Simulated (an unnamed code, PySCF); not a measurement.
This triplet is an excited state, 2.76 eV above the relaxed singlet at the level frozen-core CCSD(T)/cc-pVTZ // PBE0-D3(BJ)/def2-TZVP (unnamed code).

These are PySCF 2.14.0 with PBE0-D3(BJ)/def2-TZVP values and carry that method's errors.

```python
import json, numpy as np
from pyscf import gto, dft
from fastk import lowrank_exchange
atoms = """
N     -0.655059     0.029308    -0.053729
Si     0.912383    -0.161667     0.591793
F      2.171703     0.036912    -0.395262
H     -1.193685     0.863288     0.119218
H     -1.235342    -0.767841    -0.262021
"""
def scf(charge, spin, dm0=None):
    mol = gto.M(atom=atoms, basis='def2-tzvp', ecp={}, charge=charge, spin=spin, verbose=4, max_memory=1680)
    mf = dft.KS(mol, xc='pbe0').density_fit(auxbasis="def2-universal-jkfit")
    mf.disp = 'd3bj'
    mf.grids.level = 3
    mf.conv_tol = 1e-8
    mf.max_cycle = 60
    mf.kernel(dm0)
    if not mf.converged:
        mf = mf.newton().run(mf.mo_coeff, mf.mo_occ).undo_soscf()
    return mf
mf = scf(0, 2)
lowrank_exchange(mf)  # same exchange matrices as the stock routine, built faster for response steps
mo, _, stable, _ = mf.stability(return_status=True)
if not stable:
    mf.kernel(mf.make_rdm1(mo, mf.mo_occ))
e, occ = np.ravel(mf.mo_energy), np.ravel(mf.mo_occ)
ev = 27.211386245988
occupied, empty = np.sort(e[occ > 0]) * ev, np.sort(e[occ == 0]) * ev
print("highest occupied levels (eV):", np.round(occupied[-6:], 3))
print("lowest empty levels (eV):", np.round(empty[:6], 3))
res = dict(converged=bool(mf.converged), energy=mf.e_tot, dispersion=float(mf.get_dispersion()) if mf.do_disp() else 0.0, nlc=bool(mf.do_nlc()), nao=mf.mol.nao, cycles=mf.cycles,
           occupied=occupied[-8:].tolist(), empty=empty[:8].tolist(), dipole=mf.dip_moment().tolist(), s2=float(mf.spin_square()[0]),
           mulliken=mf.mulliken_pop(verbose=3)[1].tolist(), meta_lowdin=mf.mulliken_meta(verbose=3)[1].tolist())
res["spin_pop"] = mf.mulliken_spin_pop(verbose=3)[1].tolist()
json.dump(res, open("result.json", "w"))
```

Output (fastk is a local helper that only speeds up exchange builds; the second block of atomic charges is the meta-Löwdin one):

```
nuclear repulsion = 100.050261749063
number of shells = 43
number of NR pGTOs = 171
number of NR cGTOs = 111
basis = def2-tzvp
ecp = {}

******** <class 'pyscf.df.df_jk.DFUKS'> ********
method = DFUKS
initial guess = minao
damping factor = 0
level_shift factor = 0
DIIS = <class 'pyscf.scf.diis.CDIIS'>
diis_start_cycle = 1
diis_space = 8
diis_damp = 0
SCF conv_tol = 1e-08
SCF conv_tol_grad = None
SCF max_cycles = 60
direct_scf = False
number electrons alpha = 17  beta = 15
XC library pyscf.dft.libxc version 7.1.2
    S. Lehtola, C. Steigemann, M. J. T. Oliveira, and M. A. L. Marques,  SoftwareX 7, 1–5 (2018)
XC functionals = pbe0
    C. Adamo and V. Barone,  J. Chem. Phys. 110, 6158 (1999)
    M. Ernzerhof and G. E. Scuseria,  J. Chem. Phys. 110, 5029 (1999)
radial grids:
    Treutler-Ahlrichs [JCP 102, 346 (1995); DOI:10.1063/1.469408] (M4) radial grids

becke partition: Becke, JCP 88, 2547 (1988); DOI:10.1063/1.454033
grids dens level: 3
symmetrized grids: False
small_rho_cutoff = 0
tot grids = 66960
******** <class 'pyscf.df.df.DF'> ********
auxbasis = def2-universal-jkfit
Calc dispersion correction with DFTD3.
Parameters: xc=pbe0, version=d3bj, atm=False
init E= -445.235844162386
  alpha nocc = 17  HOMO = -0.0996309880341215  LUMO = -0.0051888839966847
  beta  nocc = 15  HOMO = -0.345365402370817  LUMO = -0.238379329738528

WARN: HOMO -0.0996309880341215 >= LUMO -0.238379329738528

cycle= 1 E= -444.994932252747  delta_E= 0.241  |g|= 0.429  |ddm|= 1.43
  alpha nocc = 17  HOMO = -0.166058865800984  LUMO = 0.0374246281113142
  beta  nocc = 15  HOMO = -0.260951572071764  LUMO = -0.129340774078479
  HOMO = -0.166058865801  LUMO = -0.129340774078  gap/eV = 0.99915
cycle= 2 E= -444.88887073136  delta_E= 0.106  |g|= 0.725  |ddm|= 0.592
  alpha nocc = 17  HOMO = -0.170535142462661  LUMO = 0.0280555520943707
  beta  nocc = 15  HOMO = -0.313634882370657  LUMO = -0.134441237852052
  HOMO = -0.170535142463  LUMO = -0.134441237852  gap/eV = 0.98217
cycle= 3 E= -445.063224261622  delta_E= -0.174  |g|= 0.0408  |ddm|= 0.356
  alpha nocc = 17  HOMO = -0.174210047550481  LUMO = 0.0301991724333327
  beta  nocc = 15  HOMO = -0.320785455634287  LUMO = -0.1316590923742
  HOMO = -0.17421004755  LUMO = -0.131659092374  gap/eV = 1.15787
cycle= 4 E= -445.063678040928  delta_E= -0.000454  |g|= 0.0313  |ddm|= 0.0523
  alpha nocc = 17  HOMO = -0.174432730032606  LUMO = 0.0329702043894619
  beta  nocc = 15  HOMO = -0.313104392773759  LUMO = -0.128039948146636
  HOMO = -0.174432730033  LUMO = -0.128039948147  gap/eV = 1.26241
cycle= 5 E= -445.064086917047  delta_E= -0.000409  |g|= 0.00731  |ddm|= 0.0243
  alpha nocc = 17  HOMO = -0.173926142554002  LUMO = 0.0326172631499505
  beta  nocc = 15  HOMO = -0.31430265661281  LUMO = -0.126326506341805
  HOMO = -0.173926142554  LUMO = -0.126326506342  gap/eV = 1.29525
cycle= 6 E= -445.064133815612  delta_E= -4.69e-05  |g|= 0.00252  |ddm|= 0.0112
  alpha nocc = 17  HOMO = -0.174472587882555  LUMO = 0.0327358005125858
  beta  nocc = 15  HOMO = -0.314405925368966  LUMO = -0.126319805174965
  HOMO = -0.174472587883  LUMO = -0.126319805175  gap/eV = 1.31030
cycle= 7 E= -445.064142277789  delta_E= -8.46e-06  |g|= 0.00102  |ddm|= 0.00571
  alpha nocc = 17  HOMO = -0.174439807184783  LUMO = 0.0328444676750761
  beta  nocc = 15  HOMO = -0.314311303180013  LUMO = -0.126082236895591
  HOMO = -0.174439807185  LUMO = -0.126082236896  gap/eV = 1.31588
cycle= 8 E= -445.064144193863  delta_E= -1.92e-06  |g|= 0.000351  |ddm|= 0.00284
  alpha nocc = 17  HOMO = -0.174505040985743  LUMO = 0.0328887373584548
  beta  nocc = 15  HOMO = -0.31433698258698  LUMO = -0.126100812897491
  HOMO = -0.174505040986  LUMO = -0.126100812897  gap/eV = 1.31715
cycle= 9 E= -445.064144459186  delta_E= -2.65e-07  |g|= 5.62e-05  |ddm|= 0.00122
  alpha nocc = 17  HOMO = -0.174505847972917  LUMO = 0.0328829522886253
  beta  nocc = 15  HOMO = -0.314360202329212  LUMO = -0.126098191911687
  HOMO = -0.174505847973  LUMO = -0.126098191912  gap/eV = 1.31724
cycle= 10 E= -445.064144464667  delta_E= -5.48e-09  |g|= 1.99e-05  |ddm|= 0.000134
  alpha nocc = 17  HOMO = -0.174509122899067  LUMO = 0.0328870571536019
  beta  nocc = 15  HOMO = -0.314355116222188  LUMO = -0.126102434001837
  HOMO = -0.174509122899  LUMO = -0.126102434002  gap/eV = 1.31721
Extra cycle  E= -445.064144464908  delta_E= -2.41e-10  |g|= 1.75e-05  |ddm|= 3.19e-05
converged SCF energy = -445.064144464908  <S^2> = 2.0027555  2S+1 = 3.0018365
uhf_internal: lowest eigs of H = [0.22769255 0.25271816 0.28530183]
<class 'pyscf.df.df_jk.DFUKS'> wavefunction is stable in the internal stability analysis
highest occupied levels (eV): [-12.031 -11.97   -9.217  -8.554  -7.784  -4.749]
lowest empty levels (eV): [-3.431 -0.442  0.285  0.895  1.029  1.94 ]
Calc dispersion correction with DFTD3.
Parameters: xc=pbe0, version=d3bj, atm=False
Dipole moment(X, Y, Z, Debye): -2.63447, -0.06413,  0.56215
 ** Mulliken atomic charges   ( Nelec_alpha | Nelec_beta ) **
charge of  0N =     -0.56011  (     3.83973      3.72038 )
charge of  1Si =      0.33027  (     7.72144      5.94829 )
charge of  2F =     -0.28682  (     4.68214      4.60468 )
charge of  3H =      0.25833  (     0.37835      0.36333 )
charge of  4H =      0.25834  (     0.37834      0.36332 )
 ** Mulliken pop alpha/beta on meta-lowdin orthogonal AOs **
 ** Mulliken atomic charges   ( Nelec_alpha | Nelec_beta ) **
charge of  0N =     -0.67159  (     3.90996      3.76163 )
charge of  1Si =      0.64619  (     7.52232      5.83150 )
charge of  2F =     -0.48297  (     4.80368      4.67929 )
charge of  3H =      0.25419  (     0.38202      0.36379 )
charge of  4H =      0.25419  (     0.38202      0.36379 )
 ** Mulliken Spin Density (per atom)  **
spin density of  0 N =      0.11935
spin density of  1 Si =      1.77315
spin density of  2 F =      0.07747
spin density of  3 H =      0.01502
spin density of  4 H =      0.01502
```

Cost: very roughly 40 core-seconds.
